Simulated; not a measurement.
Isolated molecules relaxed with PBE0-D4/def2-TZVP; ΔE leaves out vibrations. CBS: MP2 limit from def2 TZ/QZ plus the TZ coupled-cluster correction, frozen cores. This one scheme is used for every species. Functionals use def2-TZVPP. For Ge outer-core shells are correlated without core-valence functions, which leaves a few kJ/mol of doubt a bond. Scalar relativity is left out up to krypton.

Reaction (formal exchange of groups at a Ge–F bond): `[CH3][Ge]([CH3])([CH3])[F]` + `C#N` → `[CH3][Ge]([CH3])([CH3])[C]#N` + H–F

| level | ΔE (kcal/mol) |
| --- | --- |
| PBE0-D4 | 8.2 |
| CAM-B3LYP-D4 | 11.2 |
| PBE-QIDH | 7.9 |
| HF/CBS(def2) | 12.9 |

Question: What does CCSD(T)/CBS give? (Estimate.)

Answer: The calculation gave: +8.3 kcal/mol. The listed levels differ from it by -0.1, 2.9, -0.4, 4.6 kcal/mol.

Question: What do rigid-rotor, harmonic-oscillator terms from PBE0-D4/def2-TZVP frequencies (298.15 K, 1 bar) make of the CCSD(T)/CBS value? (Estimate.)

Answer: Computed: ΔZPE = -0.3 kcal/mol, ΔH = +8.5 kcal/mol, ΔS = -6 J/(mol·K), ΔG = +9.0 kcal/mol.

Largest T1 diagnostic among the species: 0.014.

From r2SCAN to r2SCAN0 (25 % exact exchange), in def2-TZVPP and without D4, ΔE moves by −1.1 kcal/mol. Leaving LDA and LC-ωPBE aside and taking each functional with its dispersion term where it has one, the values, not all of them listed here, spread over 4.2 kcal/mol, from PBE-QIDH to B97M-V. LDA lies −1.2 kcal/mol from PBE without D4. In def2-TZVPP, CCSD(T) changes the Hartree–Fock value by −4.6 kcal/mol (the triples alone add −0.6 kcal/mol) and MP2 changes it by −5.8 kcal/mol.

CCSD(T)/CBS has its own doubt, a few kJ/mol and more with outer-core shells, so smaller differences from it don't rank the levels.

Wall times of runs on species here (2 to 15 atoms): PBE0-D4/def2-TZVPP single point (4 runs), 0.15 to 12 s each on 2 to 4 threads; PBE0-D4/def2-TZVP vibrational analysis (4 runs), 1.2 s to 6 min each on 2 to 4 threads, plus one NVIDIA H100 GPU for one of the runs. The processor was Arm Neoverse V2 (where recorded). Some hosts and some GPUs were shared, so the times are rough. The program was a development build.
